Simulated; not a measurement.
Consider the redistribution: `CO[SiH](O)S` + `BCO` → `OC[SiH](O)S` + `BOC`.

Isolated molecules relaxed with PBE0-D4/def2-TZVP; ΔE leaves out vibrations. CBS: MP2 limit from def2 TZ/QZ plus the TZ coupled-cluster correction, frozen cores. DFT in def2-TZVPP. B3LYP here is the variant with VWN-RPA as its local correlation; programs differ in this. Each species was taken in one conformer, which may not be the lowest. Close contacts that the SMILES don't draw, and that count in the energies: O···B 1.68 Å in `BCO`.

`CO[SiH](O)S`:

Z-matrix (Å, degrees):
```
C
O 1 1.411
H 1 1.091 2 108.1
H 1 1.095 2 111.4 3 119.2
H 1 1.095 2 111.1 3 -119.4
Si 2 1.636 1 124.1 3 178.7
S 6 2.124 2 113.6 1 -59.7
O 6 1.632 2 105.5 1 179.8
H 6 1.482 2 110.4 1 57.2
H 7 1.345 6 93.6 2 -64.3
H 8 0.960 6 115.7 2 -22.2
```

`BCO`:

Z-matrix (Å, degrees):
```
B
O 1 1.676
C 1 1.551 2 55.2
H 1 1.199 2 109.7 3 -111.5
H 1 1.194 2 109.5 3 113.5
H 2 0.963 1 108.4 3 101.3
H 3 1.085 1 122.4 2 96.4
H 3 1.086 1 122.7 2 -100.9
```

`OC[SiH](O)S`:

```xyz
11

O     1.596   -0.299   -0.944
C     0.558    0.679   -0.987
Si   -0.633    0.355    0.433
O     0.183    0.273    1.854
S    -1.487   -1.543   -0.102
H     1.190   -1.167   -1.039
H     0.064    0.710   -1.968
H     1.042    1.650   -0.847
H    -1.676    1.387    0.631
H     1.020   -0.197    1.814
H    -1.858   -1.848    1.153
```

`BOC`:

```xyz
8

B     1.029    0.549   -0.679
O     0.605   -0.356    0.212
C    -0.757   -0.483    0.570
H     0.243    1.293   -1.207
H     2.202    0.573   -0.910
H    -1.378    0.237    0.030
H    -1.089   -1.497    0.340
H    -0.856   -0.317    1.644
```

**Question.** Is it downhill or uphill in electronic energy at CCSD(T)/CBS, and by how much? (Estimate.)

**Answer.** Computed: Downhill: ΔE = -6.9 kcal/mol.

**Question.** What do these levels give: PBE-D4, B3LYP-D4, B2PLYP, B3LYP, HF/def2-TZVPP, HF/CBS(def2)? (Best estimate.)

**Answer.** Computed: PBE-D4 -8.1, B3LYP-D4 -8.9, B2PLYP -7.6, B3LYP -8.7, HF/def2-TZVPP -9.7, HF/CBS(def2) -9.7 kcal/mol.

Largest T1 diagnostic among the species: 0.014.

In def2-TZVPP, CCSD(T) changes the Hartree–Fock value by +3.1 kcal/mol (the triples alone add +0.3 kcal/mol) and MP2 changes it by +4.1 kcal/mol.

Wall-clock times of runs on species here (8 to 11 atoms): PBE-D4/def2-TZVPP single point (4 runs), 0.9 to 2.8 s each; PBE0-D4/def2-TZVPP single point (4 runs), 1 to 3.6 s each; B3LYP-D4/def2-TZVPP single point (4 runs), 1.2 to 6 s each; PBE0-D4/def2-TZVP relaxation (4 runs), 6 s to 2.1 min each; PBE0-D4/def2-TZVP vibrational analysis (2 runs), 28 to 49 s each; CCSD(T)/def2-TZVPP single point (4 runs), 11 s to 3.3 min each. They ran on 2 to 4 threads of Arm Neoverse V1 or Arm Neoverse V2. The hosts were shared, so the times are rough. The program was a development build.
